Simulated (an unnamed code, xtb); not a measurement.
## C6H10N2: 3 structures ranked

3 gas-phase structures of C6H10N2, from a drawn sample of its isomers (lower ones may exist). Each was relaxed with GFN2-xTB:

A. `CCc1c[nH]c(C)n1`, a singlet
B. `CN(C)c1cc[nH]c1`, a singlet
C. `CC(C)n1ccnc1`, a singlet

Q: Estimate their order in r2SCAN-D4/def2-SVP energy at these geometries, lowest first.

A: Calculated order at r2SCAN-D4/def2-SVP: A (0.0), C (8.6), B (23.7) kcal/mol.

Energies above the lowest of each column, in kcal/mol; the last columns are at PBE-D3(BJ)/def2-SVP geometries and were run for some of them only (a dash: not run or not comparable):

| structure | GFN2-xTB | HF/STO-3G | r2SCAN-D4/def2-SVP | PBE-D3(BJ)/def2-SVP | CCSD(T)/def2-SVP + ΔMP2/def2-TZVPP |
| --- | --- | --- | --- | --- | --- |
| A | 0.0 | 0.0 | 0.0 | 0.0 | 0.0 |
| C | 0.3 | 5.7 | 8.6 | 8.8 | 7.1 |
| B | 16.3 | 29.7 | 23.7 | – | – |

Every level run on A puts it lowest or level with the lowest. Some further structures that were screened fall inside this span and aren't listed. Flexible structures stand in one conformer each, not always the lowest. Frequencies (GFN2-xTB) were run for A, C alone. ΔMP2 is the change of the MP2 energy from the smaller to the larger basis.

Programs: unnamed code, xtb 6.7.1.

Wall time of the runs with 18 atoms in the input: unnamed code (12 runs), 0.29 to 68 s each. They ran on 4 threads of Arm Neoverse V1. The hosts were shared, so the times are rough. The unnamed code was a development build.
